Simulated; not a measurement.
(HBe-mu-NMe2)2 (C4H14Be2N2), 22 atoms. Hardware: 4 threads of Arm Neoverse V1 on a shared host.

Correlated methods freeze 6 core orbitals.

Q: How many basis functions does each of these runs have, and roughly what does it cost? PBE0-D4/def2-TZVP, charge 0 singlet, energy, from earlier orbitals; PBE-D4/def2-SVP, charge 0 singlet, energy, from earlier orbitals; RPA@PBE/def2-TZVP, charge 0 singlet, energy, from earlier orbitals; CAM-B3LYP-D4/def2-TZVP, charge 0 singlet, energy, from earlier orbitals; PBE-D4/def2-SVP, charge 0 singlet, relaxation, 7 steps; B97M-V/def2-TZVP, charge 0 singlet, energy, from earlier orbitals; PBE0-D4/def2-SVP, charge 0 singlet, energy, from earlier orbitals; MP2/def2-TZVP, charge 0 singlet, energy, from earlier orbitals; r2SCAN-D4/def2-TZVP, charge 0 singlet, energy, from earlier orbitals; BLYP-D4/def2-TZVP, charge 0 singlet, energy, from earlier orbitals; PBE-D4/def2-TZVP, charge 0 singlet, energy and forces, from earlier orbitals.

A: Other jobs shared the machine, so times can vary by a factor of up to 3. A dash marks memory too small to be measured apart from the calling script's.

```tsv
run	functions	fitting or Cholesky vectors	wall time	peak host memory (GiB)
PBE-D4/def2-SVP, charge 0 singlet, energy, from earlier orbitals	172	2056	3.1 s	–
PBE0-D4/def2-SVP, charge 0 singlet, energy, from earlier orbitals	172	2056	4.7 s	–
BLYP-D4/def2-TZVP, charge 0 singlet, energy, from earlier orbitals	308	1928	5.5 s	–
PBE-D4/def2-TZVP, charge 0 singlet, energy and forces, from earlier orbitals	308	1928	6.5 s	–
PBE0-D4/def2-TZVP, charge 0 singlet, energy, from earlier orbitals	308	1928	7.5 s	1
CAM-B3LYP-D4/def2-TZVP, charge 0 singlet, energy, from earlier orbitals	308	1928	9 s	1.2
r2SCAN-D4/def2-TZVP, charge 0 singlet, energy, from earlier orbitals	308	1928	10 s	–
MP2/def2-TZVP, charge 0 singlet, energy, from earlier orbitals	308	2196	11 s	1.1
PBE-D4/def2-SVP, charge 0 singlet, relaxation, 7 steps	172	2056	17 s	–
RPA@PBE/def2-TZVP, charge 0 singlet, energy, from earlier orbitals	308	2196	17 s	1.1
B97M-V/def2-TZVP, charge 0 singlet, energy, from earlier orbitals	308	1928	25 s	0.66
```
